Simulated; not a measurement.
Caution: the restricted solution is unstable towards spin-unrestricted or complex orbitals, so a lower solution exists and this singlet may not be the ground state.  By single points with B3LYP-D3(BJ)/def2-SVP this is an excited spin state. Its broken-symmetry solution at this geometry lies 1.21 eV above the relaxed state of multiplicity 3. The geometry has D2d symmetry (within 0.05 Å) and had no frequency check at the DFT level, so a distortion to lower symmetry isn't ruled out.

B3LYP has the VWN-RPA correlation part, as in Gaussian. 

Species: Cr(CH3)4, multiplicity 1 (charge 0, multiplicity 1).

Method: B3LYP-D3(BJ)/def2-SVP // PBE-D3(BJ)/def2-SVP.

Input:
```yaml
crystal:
  periodic: [false, false, false]
  atoms:
    - { symbol: Cr, position_ang: [-0.000036, -0.000026, 0.000008] }
    - { symbol: C, position_ang: [0.580268, 1.65829, -0.812739] }
    - { symbol: C, position_ang: [1.548705, -0.581472, 1.005326] }
    - { symbol: C, position_ang: [-0.566042, -1.306469, -1.311591] }
    - { symbol: C, position_ang: [-1.56289, 0.22966, 1.119028] }
    - { symbol: H, position_ang: [1.35533, 1.599851, -1.606052] }
    - { symbol: H, position_ang: [0.755632, 2.525288, -0.141075] }
    - { symbol: H, position_ang: [-0.434161, 1.754449, -1.289289] }
    - { symbol: H, position_ang: [1.83967, 0.016191, 1.895056] }
    - { symbol: H, position_ang: [2.440813, -0.908535, 0.430226] }
    - { symbol: H, position_ang: [0.966816, -1.485061, 1.3375] }
    - { symbol: H, position_ang: [-0.748284, -2.343341, -0.95767] }
    - { symbol: H, position_ang: [0.454652, -1.246087, -1.780553] }
    - { symbol: H, position_ang: [-1.330898, -0.993682, -2.053645] }
    - { symbol: H, position_ang: [-1.864098, -0.622361, 1.764642] }
    - { symbol: H, position_ang: [-2.448172, 0.726559, 0.66854] }
    - { symbol: H, position_ang: [-0.987405, 0.976644, 1.732389] }
basis:
  gaussian: { orbitals: def2-svp }
hamiltonian:
  xc: b3lyp
  dispersion: d3bj
output:
  orbitals: { seedname: orb }
  forces: true
scf:
  lower_state_search: light
magnetization:
  spin_polarized: false
```

Output:

```
Functional definition: B3LYP
1571 factors; integrals over basis functions are off by at most 1.1e-3 eV
mean field evaluation 1: about -32740.5616 eV, gradient 7.8e1 eV
mean field evaluation 2: about -32733.6104 eV, gradient 9.2e1 eV
mean field evaluation 4: about -32755.6446 eV, gradient 9.0e0 eV
mean field evaluation 8: about -32756.0600 eV, gradient 2.8e-1 eV
mean field evaluation 16: about -32756.0602 eV, gradient 2.4e-4 eV
mean field -32756.06017056 eV, -1203.7630084132 hartree, gradient 5.5e-5 eV, S^2 0.000000; 0 other end points of the search recorded, 0 dependent functions left out
reference -32756.06046210 eV, -1203.7630191268 hartree; 30, 30 occupied and 117, 117 virtual orbitals, 1571 factors
Total energy: -32756.76434989 eV, -1203.7888865261 hartree
Atom 0 at    -0.000036    -0.000026     0.000008 Å, force    -0.000006     0.000048    -0.000037 eV/Å
Atom 1 at     0.580268     1.658290    -0.812739 Å, force     0.054854     0.290352    -0.152597 eV/Å
Atom 2 at     1.548705    -0.581472     1.005326 Å, force     0.242407    -0.139886     0.179537 eV/Å
Atom 3 at    -0.566042    -1.306469    -1.311591 Å, force    -0.052348    -0.225560    -0.238679 eV/Å
Atom 4 at    -1.562890     0.229660     1.119028 Å, force    -0.245092     0.074945     0.211789 eV/Å
Atom 5 at     1.355330     1.599851    -1.606052 Å, force    -0.200371     0.008243     0.212236 eV/Å
Atom 6 at     0.755632     2.525288    -0.141075 Å, force    -0.046039    -0.229679    -0.175574 eV/Å
Atom 7 at    -0.434161     1.754449    -1.289289 Å, force     0.223606     0.025149     0.078465 eV/Å
Atom 8 at     1.839670     0.016191     1.895056 Å, force    -0.079672    -0.149899    -0.237553 eV/Å
Atom 9 at     2.440813    -0.908535     0.430226 Å, force    -0.235735     0.087130     0.150045 eV/Å
Atom 10 at     0.966816    -1.485061     1.337500 Å, force     0.161527     0.169621    -0.043628 eV/Å
Atom 11 at    -0.748284    -2.343341    -0.957670 Å, force     0.047846     0.273919    -0.091540 eV/Å
Atom 12 at     0.454652    -1.246087    -1.780553 Å, force    -0.224503    -0.048571     0.063304 eV/Å
Atom 13 at    -1.330898    -0.993682    -2.053645 Å, force     0.197619    -0.076653     0.200785 eV/Å
Atom 14 at    -1.864098    -0.622361     1.764642 Å, force     0.082415     0.218297    -0.175437 eV/Å
Atom 15 at    -2.448172     0.726559     0.668540 Å, force     0.233975    -0.131333     0.117002 eV/Å
Atom 16 at    -0.987405     0.976644     1.732389 Å, force    -0.160483    -0.146124    -0.098117 eV/Å
Dipole moment:     0.000066     0.000031     0.000004 e Å
```
